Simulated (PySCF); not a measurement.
# Spinor energies of Ac⁷²⁺ (actinium, charge +72)

Start: [Ne] 3s2 3p5; 3p1/2 filled at m_j = -1/2, +1/2; 3p3/2 filled at m_j = -1/2, +1/2, +3/2. Calculated with PySCF 2.14 in an even-tempered Gaussian basis (17 s from 27 bohr⁻², ratio 2.4; 15 p from 35 bohr⁻², ratio 2.4; 4 d from 120 bohr⁻², ratio 2.6; 4 f from 180 bohr⁻², ratio 2.6): generalised Hartree-Fock with the X2C-1e Hamiltonian and a Gaussian nucleus; one run each with spin-orbit coupling (SO) switched off, then screened by Boettger's factors.

| spinor shell | electrons | ε, spin-free (eV) | ε, screened SO (eV) | weight of nominal j (screened SO) | rms radius, screened SO (bohr) |
| --- | --- | --- | --- | --- | --- |
| 1s1/2 | 2 | -113670.2 | -113603.1 | 1.000 | 0.0161 |
| 2s1/2 | 2 | -26037.2 | -26014.8 | 1.000 | 0.0643 |
| 2p1/2 | 2 | -22889.7 | -25315.6 | 1.000 | 0.0539 |
| 2p3/2 | 4 | -22889.7 | -21999.1 | 1.000 | 0.0628 |
| 3s1/2 | 2 | -10293.9 | -10286.5 | 1.000 | 0.156 |
| 3p1/2 | 2 | -9377.0 | -10012.4 | 1.000 | 0.147 |
| 3p3/2 | 3 | -9377.0 | -9136.2 | 1.000 | 0.162 |

| quantity | spin-free | screened SO |
| --- | --- | --- |
| E (hartree) | -19353.07717 | -19425.86446 |
| M_J | 3/2 | 3/2 |
| ⟨J²⟩ | 3.750 | 3.750 |
| ⟨L²⟩ | 2.000 | 2.108 |
| ⟨S²⟩ | 0.750 | 0.859 |

Each row is a mean over spinors that exchange with the open shell spreads, by up to 35.512 eV (3s1/2).

Breit and QED terms are absent; they matter most for the inner s and p1/2 levels.

Densities and radii are taken from the X2C orbitals without a picture-change correction, which distorts them close to the nucleus.

Without spin-orbit coupling the j labels of p, d and f shells carry no meaning; the spin-free column gives the mean over the occupied spinors of each nl shell.

Cost: two timed runs behind this took 5.3 s of wall time each, on one thread of Arm Neoverse N1. The hosts were shared, so the times are rough. Work shared with other runs, such as the integrals, isn't counted.
